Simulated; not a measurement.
# Nudged elastic band run: H$_{8}$O$_{2}$Sn

Input file:

```yaml
crystal:
  periodic: [false, false, false]
  atoms:
    - { symbol: Sn, position_ang: [-0.460312, 1.222703, -1.174259] }
    - { symbol: H, position_ang: [0.17947, 1.303261, 0.423478] }
    - { symbol: H, position_ang: [0.717657, 0.710603, -2.296365] }
    - { symbol: H, position_ang: [-1.916917, 0.343183, -1.215841] }
    - { symbol: H, position_ang: [-0.83303, 2.867495, -1.560188] }
    - { symbol: H, position_ang: [0.342067, -1.47537, 0.481005] }
    - { symbol: O, position_ang: [0.195501, -1.541334, -0.486446] }
    - { symbol: H, position_ang: [0.643057, 0.051758, 1.930443] }
    - { symbol: O, position_ang: [0.486485, -0.866888, 2.199683] }
    - { symbol: H, position_ang: [1.067864, -1.769493, -0.833256] }
    - { symbol: H, position_ang: [-0.421744, -0.846017, 2.531846] }
basis:
  gaussian: { orbitals: def2-SVP }
hamiltonian:
  xc: r2scan
neb:
  order_check: false
  images: 7
  f_tol: 0.05
  max_iterations: 60
  final_atoms:
    - { symbol: Sn, position_ang: [-0.55692497, 0.34119886, -1.72021387] }
    - { symbol: H, position_ang: [1.02126632, 0.75136101, 3.98310385] }
    - { symbol: H, position_ang: [-0.45736631, 0.12887357, -3.43383028] }
    - { symbol: H, position_ang: [-2.1521876, 0.03271868, -1.20104553] }
    - { symbol: H, position_ang: [0.10368601, 1.8531461, -1.28887665] }
    - { symbol: H, position_ang: [0.42559978, -0.5939469, 0.61236778] }
    - { symbol: O, position_ang: [0.60403503, -1.18034463, -1.05167542] }
    - { symbol: H, position_ang: [0.78769501, 0.63888604, 3.26763104] }
    - { symbol: O, position_ang: [-0.15263998, 0.05012837, 1.07891426] }
    - { symbol: H, position_ang: [1.20780541, -1.51336628, -1.72855166] }
    - { symbol: H, position_ang: [-0.83087069, -0.5087538, 1.48227649] }
  initial_path:
    images:
      - { positions_ang: [[-0.460312, 1.222703, -1.174259], [0.17947, 1.303261, 0.423478], [0.717657, 0.710603, -2.296365], [-1.916917, 0.343183, -1.215841], [-0.83303, 2.867495, -1.560188], [0.342067, -1.47537, 0.481005], [0.195501, -1.541334, -0.486446], [0.643057, 0.051758, 1.930443], [0.486485, -0.866888, 2.199683], [1.067864, -1.769493, -0.833256], [-0.421744, -0.846017, 2.531846]] }
      - { positions_ang: [[-0.46289873, 1.13622998, -1.1927104], [0.05397456, 1.24701654, 0.56309615], [0.48298464, 0.59524163, -2.4295382], [-1.97502254, 0.43319882, -1.15417529], [-0.51007548, 2.73354115, -1.48364029], [0.39945631, -1.38403698, 0.55186842], [0.27851728, -1.44874895, -0.49196151], [0.48296605, 0.12539978, 1.83558155], [0.48065027, -0.84176224, 2.14655235], [1.15890023, -1.6475908, -0.82227066], [-0.38935459, -0.94858792, 2.47729789]] }
      - { positions_ang: [[-0.46548545, 1.04975695, -1.2111618], [-0.07152087, 1.19077209, 0.7027143], [0.24831229, 0.47988026, -2.56271141], [-2.03312808, 0.52321464, -1.09250958], [-0.18712096, 2.59958731, -1.40709258], [0.45684562, -1.29270396, 0.62273184], [0.36153355, -1.3561639, -0.49747703], [0.3228751, 0.19904155, 1.74072011], [0.47481553, -0.81663648, 2.0934217], [1.24993646, -1.5256886, -0.81128533], [-0.35696518, -1.05115885, 2.42274977]] }
      - { positions_ang: [[-0.46807218, 0.96328393, -1.22961319], [-0.19701631, 1.13452763, 0.84233245], [0.01363993, 0.36451889, -2.69588461], [-2.09123362, 0.61323046, -1.03084387], [0.13583356, 2.46563346, -1.33054487], [0.51423492, -1.20137095, 0.69359526], [0.44454983, -1.26357885, -0.50299254], [0.16278415, 0.27268333, 1.64585866], [0.4689808, -0.79151072, 2.04029104], [1.34097269, -1.4037864, -0.80029999], [-0.32457577, -1.15372977, 2.36820166]] }
      - { positions_ang: [[-0.47065891, 0.8768109, -1.24806459], [-0.32251175, 1.07828317, 0.98195061], [-0.22103243, 0.24915752, -2.82905782], [-2.14933916, 0.70324628, -0.96917816], [0.45878808, 2.33167961, -1.25399716], [0.57162423, -1.11003793, 0.76445868], [0.5275661, -1.1709938, -0.50850806], [0.00269319, 0.3463251, 1.55099721], [0.46314606, -0.76638497, 1.98716039], [1.43200892, -1.2818842, -0.78931465], [-0.29218635, -1.25630069, 2.31365355]] }
      - { positions_ang: [[-0.49222542, 0.74290789, -1.36610191], [0.01343277, 0.99655263, 1.73223892], [-0.2801159, 0.21908653, -2.98025093], [-2.15005127, 0.53561438, -1.027145], [0.37001256, 2.21204623, -1.26271703], [0.53511812, -0.98101517, 0.72643596], [0.54668333, -1.17333151, -0.6442999], [0.19894365, 0.41946534, 1.98015567], [0.30919955, -0.56225663, 1.76009886], [1.37595804, -1.33975472, -1.02412391], [-0.42685744, -1.06941397, 2.10580929]] }
      - { positions_ang: [[-0.51379194, 0.60900488, -1.48413923], [0.34937729, 0.91482209, 2.48252723], [-0.33919937, 0.18901554, -3.13144405], [-2.15076338, 0.36798248, -1.08511185], [0.28123704, 2.09241285, -1.27143691], [0.49861201, -0.85199242, 0.68841323], [0.56580057, -1.17566922, -0.78009174], [0.3951941, 0.49260557, 2.40931412], [0.15525304, -0.3581283, 1.53303733], [1.31990716, -1.39762524, -1.25893316], [-0.56152852, -0.88252725, 1.89796502]] }
      - { positions_ang: [[-0.53535846, 0.47510187, -1.60217655], [0.6853218, 0.83309155, 3.23281554], [-0.39828284, 0.15894455, -3.28263717], [-2.15147549, 0.20035058, -1.14307869], [0.19246153, 1.97277948, -1.28015678], [0.4621059, -0.72296966, 0.6503905], [0.5849178, -1.17800693, -0.91588358], [0.59144456, 0.5657458, 2.83847258], [0.00130653, -0.15399997, 1.3059758], [1.26385629, -1.45549576, -1.49374241], [-0.69619961, -0.69564053, 1.69012076]] }
      - { positions_ang: [[-0.55692497, 0.34119886, -1.72021387], [1.02126632, 0.75136101, 3.98310385], [-0.45736631, 0.12887357, -3.43383028], [-2.1521876, 0.03271868, -1.20104553], [0.10368601, 1.8531461, -1.28887665], [0.42559978, -0.5939469, 0.61236778], [0.60403503, -1.18034463, -1.05167542], [0.78769501, 0.63888604, 3.26763104], [-0.15263998, 0.05012837, 1.07891426], [1.20780541, -1.51336628, -1.72855166], [-0.83087069, -0.5087538, 1.48227649]] }
```

Run as:

```bash
$ dft run input.yaml --threads 2 --pin off --max-ram 3072MiB --backend cpu --events-out ev --progress --plain --runs-dir out
```

Output, in part (warnings, iteration lines, the closing report on the highest movable image, with atoms numbered from 0):

```
NEB end point (image 0): max|allowed force component| = 2.386e-2 eV/Å (the criterion of neb.relax_end_points is 1.000e-2)
NEB end point (image 8): max|allowed force component| = 1.297e-2 eV/Å (the criterion of neb.relax_end_points is 1.000e-2)
NEB iter   1: max|band force component| = 4.413e1 eV/Å  barrier→ = 8.2560 eV  barrier← = 8.1080 eV  Δτ_max = 0.2000 Å  (238 SCF iters)
NEB iter   2: max|band force component| = 5.771e0 eV/Å  barrier→ = 2.4464 eV  barrier← = 2.2984 eV  Δτ_max = 0.1985 Å  (237 SCF iters)
NEB iter   3: max|band force component| = 3.628e0 eV/Å  barrier→ = 1.6175 eV  barrier← = 1.4695 eV  Δτ_max = 0.2000 Å  (205 SCF iters)
NEB iter   4: max|band force component| = 2.617e0 eV/Å  barrier→ = 1.3449 eV  barrier← = 1.1969 eV  Δτ_max = 0.2000 Å  (209 SCF iters)
NEB iter   5: max|band force component| = 2.628e0 eV/Å  barrier→ = 1.5253 eV  barrier← = 1.3773 eV  Δτ_max = 0.1007 Å  (205 SCF iters)
NEB iter   6: max|band force component| = 2.916e0 eV/Å  barrier→ = 1.5818 eV  barrier← = 1.4338 eV  Δτ_max = 0.0510 Å  (195 SCF iters)
NEB iter   7: max|band force component| = 1.332e0 eV/Å  barrier→ = 1.4961 eV  barrier← = 1.3481 eV  Δτ_max = 0.1007 Å  (193 SCF iters)
NEB iter   8: max|band force component| = 6.432e-1 eV/Å  barrier→ = 1.5745 eV  barrier← = 1.4265 eV  Δτ_max = 0.0999 Å  (191 SCF iters)
NEB iter   9: max|band force component| = 1.314e0 eV/Å  barrier→ = 1.6530 eV  barrier← = 1.5050 eV  Δτ_max = 0.0506 Å  (192 SCF iters)
NEB iter  10: max|band force component| = 7.071e-1 eV/Å  barrier→ = 1.6375 eV  barrier← = 1.4895 eV  Δτ_max = 0.0499 Å  (192 SCF iters)
NEB iter  11: max|band force component| = 8.642e-1 eV/Å  barrier→ = 1.5148 eV  barrier← = 1.3668 eV  Δτ_max = 0.0500 Å  (190 SCF iters)
NEB iter  12: max|band force component| = 9.539e-1 eV/Å  barrier→ = 1.4350 eV  barrier← = 1.2870 eV  Δτ_max = 0.0993 Å  (190 SCF iters)
NEB iter  13: max|band force component| = 1.256e0 eV/Å  barrier→ = 1.2083 eV  barrier← = 1.0603 eV  Δτ_max = 0.0501 Å  (195 SCF iters)
NEB iter  14: max|band force component| = 1.726e0 eV/Å  barrier→ = 1.0808 eV  barrier← = 0.9328 eV  Δτ_max = 0.0250 Å  (191 SCF iters)
NEB iter  15: max|band force component| = 1.170e0 eV/Å  barrier→ = 1.0372 eV  barrier← = 0.8892 eV  Δτ_max = 0.0503 Å  (191 SCF iters)
NEB iter  16: max|band force component| = 5.868e-1 eV/Å  barrier→ = 0.9166 eV  barrier← = 0.7686 eV  Δτ_max = 0.1000 Å  (190 SCF iters)
NEB iter  17: max|band force component| = 6.587e-1 eV/Å  barrier→ = 0.6804 eV  barrier← = 0.5324 eV  Δτ_max = 0.0500 Å  (192 SCF iters)
NEB iter  18: max|band force component| = 4.105e-1 eV/Å  barrier→ = 0.6145 eV  barrier← = 0.4665 eV  CI = image 2  Δτ_max = 0.1000 Å  (192 SCF iters)
NEB iter  19: max|band force component| = 4.540e-1 eV/Å  barrier→ = 0.7050 eV  barrier← = 0.5570 eV  CI = image 2  Δτ_max = 0.1000 Å  (186 SCF iters)
NEB iter  20: max|band force component| = 6.013e-1 eV/Å  barrier→ = 0.7625 eV  barrier← = 0.6145 eV  CI = image 2  Δτ_max = 0.2000 Å  (185 SCF iters)
NEB iter  21: max|band force component| = 6.756e-1 eV/Å  barrier→ = 0.9335 eV  barrier← = 0.7855 eV  CI = image 2  Δτ_max = 0.2000 Å  (191 SCF iters)
NEB iter  22: max|band force component| = 6.538e-1 eV/Å  barrier→ = 1.0960 eV  barrier← = 0.9480 eV  CI = image 2  Δτ_max = 0.1999 Å  (198 SCF iters)
NEB iter  23: max|band force component| = 7.117e-1 eV/Å  barrier→ = 1.2065 eV  barrier← = 1.0585 eV  CI = image 2  Δτ_max = 0.1973 Å  (190 SCF iters)
NEB iter  24: max|band force component| = 5.661e-1 eV/Å  barrier→ = 1.2166 eV  barrier← = 1.0685 eV  CI = image 2  Δτ_max = 0.1491 Å  (186 SCF iters)
NEB iter  25: max|band force component| = 4.372e-1 eV/Å  barrier→ = 1.2090 eV  barrier← = 1.0610 eV  CI = image 2  Δτ_max = 0.1152 Å  (187 SCF iters)
NEB iter  26: max|band force component| = 2.886e-1 eV/Å  barrier→ = 1.2023 eV  barrier← = 1.0543 eV  CI = image 2  Δτ_max = 0.0904 Å  (183 SCF iters)
NEB iter  27: max|band force component| = 1.996e-1 eV/Å  barrier→ = 1.1991 eV  barrier← = 1.0510 eV  CI = image 2  Δτ_max = 0.0634 Å  (186 SCF iters)
NEB iter  28: max|band force component| = 1.635e-1 eV/Å  barrier→ = 1.1958 eV  barrier← = 1.0478 eV  CI = image 2  Δτ_max = 0.1144 Å  (189 SCF iters)
NEB iter  29: max|band force component| = 9.760e-2 eV/Å  barrier→ = 1.1943 eV  barrier← = 1.0463 eV  CI = image 2  Δτ_max = 0.0656 Å  (189 SCF iters)
NEB iter  30: max|band force component| = 1.119e-1 eV/Å  barrier→ = 1.1930 eV  barrier← = 1.0450 eV  CI = image 2  Δτ_max = 0.0330 Å  (192 SCF iters)
NEB iter  31: max|band force component| = 7.246e-2 eV/Å  barrier→ = 1.1918 eV  barrier← = 1.0437 eV  CI = image 2  Δτ_max = 0.0328 Å  (191 SCF iters)
NEB iter  32: max|band force component| = 4.017e-2 eV/Å  barrier→ = 1.1911 eV  barrier← = 1.0430 eV  CI = image 2  Δτ_max = 0.0000 Å  (375 SCF iters)
Total energy: -10050.41054977 eV, -369.3457752910 hartree
Atom 0 at    -0.442260     0.790711    -1.142527 Å, force     0.021355    -0.020658    -0.009272 eV/Å
Atom 1 at    -0.631626     0.876981     0.864651 Å, force     0.010558    -0.018793     0.007615 eV/Å
Atom 2 at     0.076538     0.187343    -2.702665 Å, force    -0.008629     0.006097     0.006848 eV/Å
Atom 3 at    -2.156953     0.824403    -1.221196 Å, force    -0.007188    -0.000148     0.002826 eV/Å
Atom 4 at     0.378938     2.298149    -0.999320 Å, force     0.002970     0.005901    -0.004966 eV/Å
Atom 5 at     0.684755    -0.988840     0.839660 Å, force     0.021265    -0.008804     0.011441 eV/Å
Atom 6 at     0.415193    -1.036994    -0.399442 Å, force    -0.031174     0.008186    -0.018307 eV/Å
Atom 7 at    -0.059365     0.276107     1.475207 Å, force    -0.015907     0.008899    -0.006726 eV/Å
Atom 8 at     0.657522    -0.600494     1.911978 Å, force     0.024558     0.018211     0.038235 eV/Å
Atom 9 at     1.015792    -1.447790    -1.036443 Å, force     0.003264     0.005038    -0.002536 eV/Å
Atom 10 at     0.061564    -1.179675     2.410197 Å, force    -0.021072    -0.003930    -0.025157 eV/Å
Dipole moment:     0.043382    -0.379601     0.158745 e Å
```

The forces met the threshold. A vibrational analysis at the climbing image gives one clearly imaginary mode, 1127i cm⁻¹: a first-order saddle point. The orbitals stay closed-shell, which can raise the energy where a bond breaks towards radicals; this wasn't checked here.

Final band (atoms are numbered from 1 in the order of the input):

```csv
image,path coordinate (Å),energy (eV),Sn1–H2 (Å),H6–O7 (Å),H8–O9 (Å)
0,0.00,0.00,1.72,0.98,0.97
1,1.47,0.21,1.72,0.99,0.98
2,2.93,1.19,2.02,1.27,1.21
3,4.25,0.31,3.00,1.76,2.16
4,5.56,0.27,3.66,1.79,2.29
5,6.88,0.19,4.08,1.77,2.36
6,8.19,0.17,4.77,1.77,2.43
7,9.50,0.15,5.44,1.77,2.44
8,10.82,0.15,5.93,1.77,2.45
```

Run time: 10 min on 2 threads of Arm Neoverse V1, on a shared host, peak memory 0.15 GiB.
